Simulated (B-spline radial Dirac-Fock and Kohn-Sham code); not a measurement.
# Run log: Mt

ΔSCF core binding energies without Breit or QED terms, calculated with a radial finite-basis atomic code. Keys: rel is the Hamiltonian (dirac, or spin-free x2c and nr, where L3 and M5 stand for the whole 2p and 3d shells), method is hf or an exchange,correlation pair (spin-unpolarised, also for the hole states), nuc the nuclear model, radius_factor scales its radius, rmax is the box in bohr, h the logarithmic mesh step, order the B-spline order, points the quadrature points per cell, c_factor scales the speed of light, and damp, ndamp, maxit and tol steer the iteration. The run stops when the commutator error falls below 10·tol·max(1, Z/10), or the numerical noise floor, and the energy has settled to about 1e-8 Ha; the virial ratio is −V/T.

Input (task.json):

```json
{"items": [{"Z": 109, "q": 0, "cfg": [[1, 0, 2], [2, 0, 2], [2, 1, 6], [3, 0, 2], [3, 1, 6], [3, 2, 10], [4, 0, 2], [4, 1, 6], [4, 2, 10], [4, 3, 14], [5, 0, 2], [5, 1, 6], [5, 2, 10], [5, 3, 14], [6, 0, 2], [6, 1, 6], [6, 2, 7], [7, 0, 2]], "A": 277, "rrms": 6.0196, "do": "settings", "holes": ["K", "L3", "M5"],
  "settings": [{"rel": "dirac", "method": "hf", "nuc": "sphere", "radius_factor": 1.0, "rmax": 45.0, "h": 0.3, "order": 8, "points": 10, "c_factor": 1.0, "maxit": 60, "damp": 0.5, "ndamp": 3, "tol": 1e-08}]}]}
```

Command: `python xray2_run.py task.json out`

Ground-state iterations:

```
iter   energy (Ha)        error
   1   -43918.68803527  7.83e+00
   2   -43924.10725897  4.96e-01
   3   -43925.40934378  1.57e-01
   4   -43925.43726774  6.81e-02
   5   -43925.44093251  1.17e-02
   6   -43925.44123170  1.65e-03
   7   -43925.44124469  1.55e-04
   8   -43925.44124496  3.20e-05
   9   -43925.44124497  1.89e-05
  10   -43925.44124498  7.22e-07
```

The ground state converged in 10 iterations, with total energy -43925.44124 Ha, virial ratio 1.72255 and highest orbital energy -9.55 eV. ΔSCF binding energies: K (1s) 178675.5 eV, L3 (2p3/2) 25644.6 eV, M5 (3d5/2) 5744.8 eV.
